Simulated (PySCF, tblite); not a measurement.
Parent: `[CH3:1][C:2](=[O:3])[c:4]1[cH:5][cH:6][cH:7][cH:8][p:9]1` with C1–C2–C4–C5 180°, C7H7OP.

The geometries are computed with GFN2-xTB (gas phase). One conformer each, not checked by frequencies here.

| coordinate of the parent | value |
| --- | --- |
| C1–C2 | 1.507 Å |
| C2=O3 | 1.211 Å |
| C2–C4 | 1.486 Å |
| C4–C5 | 1.391 Å |
| C5–C6 | 1.381 Å |
| C6–C7 | 1.388 Å |
| C7–C8 | 1.378 Å |
| C8–P9 | 1.734 Å |
| C4–P9 | 1.750 Å |
| C1–C2–O3 | 122.2° |
| C1–C2–C4 | 116.2° |
| O3–C2–C4 | 121.6° |
| C2–C4–C5 | 116.9° |
| C2–C4–P9 | 119.4° |
| C5–C4–P9 | 123.6° |
| C4–C5–C6 | 124.7° |
| C5–C6–C7 | 122.4° |
| C6–C7–C8 | 123.2° |
| C7–C8–P9 | 125.8° |
| C4–P9–C8 | 100.3° |

**Question.** How does the shared frame change in `[CH:1]#[C:2][c:3]1[cH:4][cH:5][cH:6][p:7][c:8]1[C:9]([CH3:10])=[O:11]` with P7–C8–C9–C10 20°, C9H7OP? Atoms pair as C1 = C10, C2 = C9, O3 = O11, C4 = C8, C5 = C3, C6 = C4, C7 = C5, C8 = C6, P9 = P7 (parent first).

**Answer.** 
```csv
parent,relative,value in the relative,change
C1–C2,C10–C9,1.510 Å,+0.003
C2=O3,C9=O11,1.210 Å,-0.001
C2–C4,C9–C8,1.485 Å,-0.001
C4–C5,C8–C3,1.403 Å,+0.012
C5–C6,C3–C4,1.397 Å,+0.016
C6–C7,C4–C5,1.382 Å,-0.006
C7–C8,C5–C6,1.380 Å,+0.002
C8–P9,C6–P7,1.730 Å,-0.004
C4–P9,C8–P7,1.751 Å,+0.001
C1–C2–O3,C10–C9–O11,121.8°,-0.4
C1–C2–C4,C10–C9–C8,115.6°,-0.6
O3–C2–C4,O11–C9–C8,122.6°,+1.0
C2–C4–C5,C9–C8–C3,119.3°,+2.4
C2–C4–P9,C9–C8–P7,117.3°,-2.1
C5–C4–P9,C3–C8–P7,123.4°,-0.2
C4–C5–C6,C8–C3–C4,123.3°,-1.4
C5–C6–C7,C3–C4–C5,123.4°,+1.0
C6–C7–C8,C4–C5–C6,123.3°,+0.1
C7–C8–P9,C5–C6–P7,125.3°,-0.5
C4–P9–C8,C8–P7–C6,101.2°,+0.9
```

Of the parent's bonds, C5–C6 changes most (+0.016 Å). Bonds of the relative outside the shared frame: C1≡C2 1.201, C2–C3 1.417 Å. Point group Cs → C1.

**Question.** How does the shared frame change in `[CH:1]#[C:2][c:3]1[cH:4][cH:5][c:6]([C:7]([CH3:8])=[O:9])[p:10][cH:11]1` with C5–C6–C7–C8 -1°, C9H7OP? Atoms pair as C1 = C8, C2 = C7, O3 = O9, C4 = C6, C5 = C5, C6 = C4, C7 = C3, C8 = C11, P9 = P10 (parent first).

**Answer.** 
```
  parent    relative  value in the relative  change
   C1–C2       C8–C7                1.506 Å  -0.001
   C2=O3       C7=O9                1.215 Å  +0.004
   C2–C4       C7–C6                1.473 Å  -0.013
   C4–C5       C6–C5                1.390 Å  -0.001
   C5–C6       C5–C4                1.379 Å  -0.002
   C6–C7       C4–C3                1.399 Å  +0.011
   C7–C8      C3–C11                1.388 Å  +0.010
   C8–P9     C11–P10                1.734 Å   0.000
   C4–P9      C6–P10                1.756 Å  +0.006
C1–C2–O3    C8–C7–O9                 122.2°     0.0
C1–C2–C4    C8–C7–C6                 119.0°    +2.8
O3–C2–C4    O9–C7–C6                 118.7°    -2.9
C2–C4–C5    C7–C6–C5                 124.1°    +7.2
C2–C4–P9   C7–C6–P10                 110.7°    -8.7
C5–C4–P9   C5–C6–P10                 125.2°    +1.6
C4–C5–C6    C6–C5–C4                 123.8°    -0.9
C5–C6–C7    C5–C4–C3                 122.6°    +0.2
C6–C7–C8   C4–C3–C11                 122.9°    -0.3
C7–C8–P9  C3–C11–P10                 126.2°    +0.4
C4–P9–C8  C6–P10–C11                  99.4°    -0.9
```

Of the parent's bonds, C2–C4 changes most (-0.013 Å). Bonds of the relative outside the shared frame: C1≡C2 1.201, C2–C3 1.417 Å. Point group Cs → Cs.

**Question.** How does the shared frame change in `[CH2:1]=[CH:2][c:3]1[cH:4][cH:5][c:6]([C:7]([CH3:8])=[O:9])[p:10][cH:11]1` with C1–C2–C3–C4 -156°, C5–C6–C7–C8 -176°, C9H9OP? Atoms pair as C1 = C8, C2 = C7, O3 = O9, C4 = C6, C5 = C5, C6 = C4, C7 = C3, C8 = C11, P9 = P10 (parent first).

**Answer.** 
```csv
parent,relative,value in the relative,change
C1–C2,C8–C7,1.508 Å,+0.001
C2=O3,C7=O9,1.212 Å,+0.001
C2–C4,C7–C6,1.483 Å,-0.003
C4–C5,C6–C5,1.392 Å,+0.001
C5–C6,C5–C4,1.377 Å,-0.004
C6–C7,C4–C3,1.399 Å,+0.011
C7–C8,C3–C11,1.389 Å,+0.011
C8–P9,C11–P10,1.728 Å,-0.006
C4–P9,C6–P10,1.750 Å,0.000
C1–C2–O3,C8–C7–O9,122.1°,-0.1
C1–C2–C4,C8–C7–C6,116.2°,0.0
O3–C2–C4,O9–C7–C6,121.6°,0.0
C2–C4–C5,C7–C6–C5,117.2°,+0.3
C2–C4–P9,C7–C6–P10,119.7°,+0.3
C5–C4–P9,C5–C6–P10,123.1°,-0.5
C4–C5–C6,C6–C5–C4,124.9°,+0.2
C5–C6–C7,C5–C4–C3,123.4°,+1.0
C6–C7–C8,C4–C3–C11,121.2°,-2.0
C7–C8–P9,C3–C11–P10,126.8°,+1.0
C4–P9–C8,C6–P10–C11,100.5°,+0.2
```

Of the parent's bonds, C6–C7 and C7–C8 change most and about equally (+0.011 Å). Bonds of the relative outside the shared frame: C1=C2 1.327, C2–C3 1.462 Å. Point group Cs → C1.
